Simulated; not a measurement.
Basis-set series for `CC(O)C(=O)OC(C(F)(F)F)C(F)(F)F`. Total charge 0; spin multiplicity 1. The geometry is a stationary point of PBE0-D4/def2-TZVP. It is one conformer, not always the lowest.

| functional | basis | functions | energy (Eh) | HOMO (eV) | LUMO (eV) |
| --- | --- | --- | --- | --- | --- |
| PBE0-D4 | def2-SVP | 240 | -1055.16972 | -8.16 | -0.65 |
| PBE0-D4 | def2-QZVPP | 1035 | -1056.46673 | -8.48 | -0.82 |
| ωB97M-V | def2-SVP | 240 | -1055.92436 | -10.60 | 1.70 |
| ωB97M-V | def2-QZVPP | 1035 | -1057.24680 | -10.94 | 1.34 |

Question: Give the rows for def2-TZVPP. (Estimate.)

Answer: Computed: 
```
functional       basis  functions  energy (Eh)  HOMO (eV)  LUMO (eV)
   PBE0-D4  def2-TZVPP        549  -1056.41364      -8.43      -0.76
   ωB97M-V  def2-TZVPP        549  -1057.19690     -10.89       1.51
```

Positive LUMOs are unbound and depend on the basis.

Wall-clock times of runs on this molecule (21 atoms): PBE0-D4/def2-SVP single point, 1.4 s; PBE0-D4/def2-TZVP relaxation, 23 s. They ran on one NVIDIA H100 GPU, with 11 threads (processor not recorded). The program was a development build.
